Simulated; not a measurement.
Species: Rf2+. Configuration: [Rn] 5f14 7s2. Method: scalar-relativistic Kohn-Sham, PBE, spin-polarised, spherical densities, finite nucleus; Fermi nuclear charge, rms radius 5.95 fm (estimated from 0.836 A^(1/3) + 0.57 fm); computed with a radial shooting solver on a logarithmic mesh with Libxc functionals.

Unscreened Slater integrals over Kohn-Sham orbitals (eV). They are taken over the spin-up orbitals.

| integral | value |
|---|---|
| F0(7s,7s) | 8.6581 |
| F0(7s,5f) | 10.949 |
| G3(7s,5f) | 0.57241 |
| F0(7s,6p) | 10.456 |
| G1(7s,6p) | 1.2356 |
| F0(7s,6s) | 10.753 |
| G0(7s,6s) | 0.45945 |
| F0(5f,5f) | 26.440 |
| F2(5f,5f) | 13.189 |
| F4(5f,5f) | 8.6565 |
| F6(5f,5f) | 6.3760 |
| F0(5f,6p) | 19.666 |
| F2(5f,6p) | 8.2438 |
| G2(5f,6p) | 4.8295 |
| G4(5f,6p) | 3.6460 |
| F0(5f,6s) | 23.217 |
| G3(5f,6s) | 6.7922 |
| F0(6p,6p) | 17.004 |
| F2(6p,6p) | 9.3078 |
| F0(6p,6s) | 18.748 |
| G1(6p,6s) | 11.249 |
| F0(6s,6s) | 21.476 |

The calculation behind this needed 0.35 s on one thread (processor not recorded).
